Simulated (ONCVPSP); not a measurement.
# Plane-wave convergence, ONCV potential for W (Z = 74)

| Quantity | Value |
| --- | --- |
| Element | tungsten |
| Generator | ONCVPSP 4.0.1 |
| Type | optimised norm-conserving Vanderbilt (ONCV) |
| Functional | PBE |
| Relativity | scalar-relativistic |
| Frozen core | [Kr] 4d10 |
| Valence charge | 28 |
| Reference configuration | 4f14 5s2 5p6 5d4 6s1 6p1 |
| Partial waves | 5s+6s: rc 1.50 bohr, ncon 4, nbas 7, qcut 6.8 1/bohr, 2 projectors; 5p+6p: rc 2.05 bohr, ncon 5, nbas 9, qcut 8.2 1/bohr, 2 projectors; 5d: rc 1.80 bohr, ncon 3, nbas 8, qcut 5.3 1/bohr, 1 projector; 4f: rc 0.65 bohr, ncon 4, nbas 9, qcut 24.4 1/bohr, local |
| Local potential | the f channel |
| Core correction | Teter function, fcfact 2.25, rcfact 1.55 |

Q: For each optimised wave give the share of its norm inside rc, the residual kinetic energy above qcut (Ha) and the cutoffs (Ha) for errors of 10, 1, 0.1 and 0.01 mHa per electron.

A:

| wave | norm inside rc | residual KE | 10 mHa | 1 mHa | 0.1 mHa | 0.01 mHa |
| --- | --- | --- | --- | --- | --- | --- |
| 5s | 0.887 | 3.2e-04 | 16.7 | 21.0 | 45.3 | 59.8 |
| 6s | 0.047 | 1.5e-04 | 13.8 | 19.4 | 24.3 | 57.0 |
| 5p | 0.951 | 1.1e-07 | 8.6 | 18.4 | 24.0 | 27.8 |
| 6p | 0.037 | 3.1e-08 | 6.0 | 8.9 | 19.8 | 25.3 |
| 5d | 0.485 | 4.3e-04 | 10.2 | 13.1 | 28.6 | 80.7 |
| 4f | 0.649 | 9.9e-05 | 240.3 | 270.1 | 298.5 | 802.6 |

The occupied waves need 270 Ha and 299 Ha for 1 and 0.1 mHa. Note: ghosts flagged at negative energy: s at -1717.3 eV, s at -68.9 eV, p at -926.4 eV, d at -482.7 eV; no localised positive-energy state flagged. A true bound ghost makes a file unfit for plane-wave use.

Cost: the ONCVPSP run behind this took 5.2 s on one thread (processor not recorded).
